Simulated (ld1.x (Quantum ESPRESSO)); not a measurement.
## Building the PAW potential for hydrogen (PBE, scalar-relativistic).

Input for ld1.x (Quantum ESPRESSO) 7.5:

```
&input
   title='H', zed=1., rel=1, dft='PBE', iswitch=3,
   config='1s1',
   nld=1, rlderiv=0.80, eminld=-2.0, emaxld=5.0, deld=0.02
 /
 &inputp
   pseudotype=3, lpaw=.true., tm=.true., lloc=-2, rcloc=0.65,
   nlcc=.false.,
   which_augfun='BESSEL', rmatch_augfun=0.55,
   file_pseudopw='H.UPF', file_wfcaegen='ae.wfc', file_wfcncgen='nc.wfc', file_beta='beta', file_chi='chi', file_wfcusgen='us.wfc'
 /
2
1S  1  0   1.00   0.00  0.65  0.70  0.0
1S  1  0   0.00   2.25  0.65  0.70  0.0
 &test
   configts(1)='1s1'
 /
```

Command:

```bash
ld1.x < H.in > H.out
```

The program printed (shortened: banner, matrices, multipoles, cross overlaps and the repeated all-electron block are left out):

```
Program LD1 v.7.5
     --------------------------- All-electron run ----------------------------

     H
     scalar relativistic calculation

     atomic number is  1.00
     dft =PBE   lsd =0 sic =0 latt =0  beta=0.20 tr2=1.0E-14
     Exchange-correlation= PBE
                           (   1   4   3   4   0   0   0)
     mesh = 929 r(mesh) =  99.48432 a.u. xmin = -7.00 dx = 0.01250
     1 Ry =  13.60569312 eV, c = 137.03599908

     n l     nl                  e(Ry)          e(Ha)          e(eV)
     1 0     1S 1( 1.00)        -0.4772        -0.2386        -6.4927

     final scf error:  1.6E-15 reached in  21 iterations

     Etot =      -0.917879 Ry,      -0.458940 Ha,     -12.488386 eV

     Ekin =       0.894520 Ry,       0.447260 Ha,      12.170568 eV
     Encl =      -1.889285 Ry,      -0.944642 Ha,     -25.705025 eV
     Eh   =       0.579625 Ry,       0.289813 Ha,       7.886206 eV
     Exc  =      -0.502741 Ry,      -0.251370 Ha,      -6.840135 eV

     normalization and overlap integrals

     s(1S/1S) =  1.000000  <r> =   1.6358  <r2> =    3.6635  r(max) =   1.0253

     ------------------------ End of All-electron run ------------------------

     --------------------- Generating PAW atomic setup --------------------

      Generating local potential from pseudized AE potential:
      Matching radius rcloc =   0.6500
      Enforcing V''(0)=0 (lloc=-2)

      Local pseudo, rcloc= 0.654 Estimated cut-off energy=    66.68 Ry

      Computing core charge for PAW:
      Integrated core pseudo-charge :   0.00
      Wfc-us  1S rcutus= 0.705  Estimated cut-off energy=    87.02 Ry
      Wfc-us  1S rcutus= 0.705  Estimated cut-off energy=    93.36 Ry

     Required augmentation: BESSEL   radius:    0.550000
     Suggested rho cutoff for augmentation:  67.04 Ry

     Estimated PAW energy =   -0.917880 Ryd

     ------------------- End of pseudopotential generation -------------------

     Computing logarithmic derivative in   0.80354
     Computing logarithmic derivative in   0.80354
     Computing the partial wave expansion
     R is outside the sphere for l=    0 j= 0.00
     R is outside the sphere for l=    0 j= 0.00

     ---------------------- Testing the pseudopotential ----------------------

     H
     scalar relativistic calculation

     atomic number is  1.00   valence charge is  1.00
     dft = SLA  PW   PBX  PBC   lsd =0 sic =0 latt =0  beta=0.20 tr2=1.0E-14
     mesh = 929 r(mesh) =  99.48432 xmin = -7.00 dx = 0.01250

     n l     nl             e AE (Ry)        e PS (Ry)    De AE-PS (Ry)
     1 0     1S   1( 1.00)       -0.47721       -0.47721        0.00000

     eps = 8.6E-16  iter =  3

     Etot =      -0.917879 Ry,      -0.458940 Ha,     -12.488386 eV
     Etotps =    -0.917886 Ry,      -0.458943 Ha,     -12.488475 eV

     Ekin =       0.894517 Ry,       0.447258 Ha,      12.170523 eV
     Encl =      -1.889288 Ry,      -0.944644 Ha,     -25.705074 eV
     Ehrt =       0.579627 Ry,       0.289813 Ha,       7.886227 eV
     Ecxc =      -0.502742 Ry,      -0.251371 Ha,      -6.840149 eV

     ---------------------- End of pseudopotential test ----------------------
```

Generation and configuration tests took about 0.26 s on one core of a shared server CPU.
